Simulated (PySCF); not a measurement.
B(Cl)(Me)2(OH2) (C2H8BClO), SMILES CB(C)Cl.O (of its parts, which are bonded in the computed structure), neutral, multiplicity 1.

Geometry: PBE0-D3(BJ)/def2-SVP. The structure was generated by enumeration; whether it is a known compound was not checked.

Vertical ionisation energy (IE) and electron affinity (EA) in eV. Rows of orbital energies are one-electron estimates. Where ΔSCF, EOM or ADC give a negative EA the extra electron is unbound and the value depends on the basis.

```tsv
level	IE	EA
−ε(HOMO), −ε(LUMO), ωB97X/def2-TZVP (PySCF)	10.15	-1.91
−ε(HOMO), −ε(LUMO), PBE/def2-TZVP (PySCF)	6.33	1.08
```
